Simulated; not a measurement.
## Redistribution: CHI3 + C3H7I → CI4 + C3H8

Species: CHI3 `IC(I)I`, singlet; C3H7I (2-iodopropane) `CC(C)I`, singlet; CI4 (tetraiodomethane) `IC(I)(I)I`, singlet; C3H8 (propane) `CCC`, singlet. The partners trade H for I; both sit on C, so the bond types are kept.

Shapes, held fixed at every level: PBE0-D4/def2-TZVP. Programs: an electronic-structure code. The zero-point and thermal change to 298 K, harmonic and unscaled (PBE0-D4/def2-TZVP), is -1.3 kJ/mol.

```tsv
level	kind	ΔH(298 K) (kJ/mol)	less CCSD(T)/def2-TZVPP
HF/def2-TZVPP	Hartree–Fock	+76.9	+24.0
SPW92/def2-TZVPP	LDA	+50.9	-2.0
B3LYP-D4/def2-TZVPP	global hybrid	+49.4	-3.5
BHLYP-D4/def2-TZVPP	global hybrid	+51.0	-1.9
wB97X-V/def2-TZVPP	range-separated hybrid	+53.1	+0.2
MP2/def2-TZVPP	perturbation theory	+38.1	-14.8
CCSD/def2-SVP	coupled cluster or CI	+56.5	+3.6
CCSD(T)/def2-TZVPP	coupled cluster or CI	+52.9	0.0
```

The highest level, CCSD(T)/def2-TZVPP, gives ΔH(298 K) = +52.9 kJ/mol; the levels span +38.1 to +76.9. The column of differences is taken from that level and isn't an error. No measured value is set beside it here. For atoms past krypton def2 sets carry core potentials with scalar relativity. Outer-core shells of I are correlated in most correlated rows, in sets that cover them unevenly.

Timing: 28 timed runs behind this (inputs of 5 to 11 atoms) took 1 s to 4.3 min of wall time each (median 7 s), on 2 to 4 threads of various AMD EPYC and Arm Neoverse processors (where recorded), plus one NVIDIA H100 GPU for 3 of the runs. Some hosts and some GPUs were shared, so the times are rough. The program was a development build.
